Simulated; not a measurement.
Reactions of C₃H₇FSi (`C[SiH]1CC1F`).

Calculated with an electronic-structure code (gas phase, PBE0-D4/def2-TZVP geometries, no zero-point term in ΔE). CBS: MP2 limit from def2 TZ/QZ plus the TZ coupled-cluster correction, frozen cores. This one scheme is used for every species. Functionals use def2-TZVPP. B3LYP here is the variant with VWN-RPA as its local correlation; programs differ in this. Each species was taken in one conformer, which may not be the lowest.

| reaction | CCSD(T)/CBS(def2) (kJ/mol) |
| --- | --- |
| `C[Si@H]1C[C@H]1F` + `BC=C` → `B/C=C/C` + `FC1C[SiH2]1` | ? |
| `C[Si@H]1C[C@H]1F` + `CNN` → `CN(C)N` + `FC1C[SiH2]1` | 56 |
| `C[Si@H]1C[C@H]1F` + `BC(C)(F)[SiH3]` → `F[C@H]1C[Si@H]1[SiH3]` + `BC(C)(C)F` | 9 |
| `C[Si@H]1C[C@H]1F` + `BO[SiH2]S` → `B[Si@@H]1C[C@H]1F` + `CO[SiH2]S` | 241 |

Fill in the missing values. (Estimate.)

The calculation gave: `C[Si@H]1C[C@H]1F` + `BC=C` → `B/C=C/C` + `FC1C[SiH2]1`: +27.3 kJ/mol.

Largest T1 diagnostic: 0.017, for `B[Si@@H]1C[C@H]1F`.

Wall times of runs on species here: PBE0-D4/def2-TZVP vibrational analysis (8 runs), 42 s to 2.8 min each. They ran on 2 to 4 threads of various AMD EPYC, Arm Neoverse and Intel Xeon processors (where recorded), plus one NVIDIA H100 GPU for one of the runs. Some shared hosts and GPUs; development build.
